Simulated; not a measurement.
Results at the PBE0-D4/def2-TZVP geometry: HOMO–LUMO gap (ωB97M-V/def2-TZVPP) 10.77 eV; LUMO energy (PBE0/def2-TZVPP) -1.35 eV; HOMO–LUMO gap (B3LYP/def2-TZVPP) 6.19 eV.

Each molecule was computed in one conformer, which needn't be the lowest.

(1) Which molecule gave them?
A. `BCC[SiH2]C`
B. `BO[SiH2]S[SiH3]`
C. `CB[SiH2]CC`
D. `FC#CS`

## Answers

(1) A. The others give `FC#CS`: 10.92, -0.08, 6.30; `CB[SiH2]CC`: 9.97, -1.69, 5.49; `BO[SiH2]S[SiH3]`: 11.13, -0.73, 6.59.

B3LYP here is the variant with VWN-RPA as its local correlation; programs differ in this.

Wall time of a run on species here: PBE0-D4/def2-TZVP vibrational analysis, 33 s. It ran on 2 threads of Arm Neoverse V2. Shared host; development build.
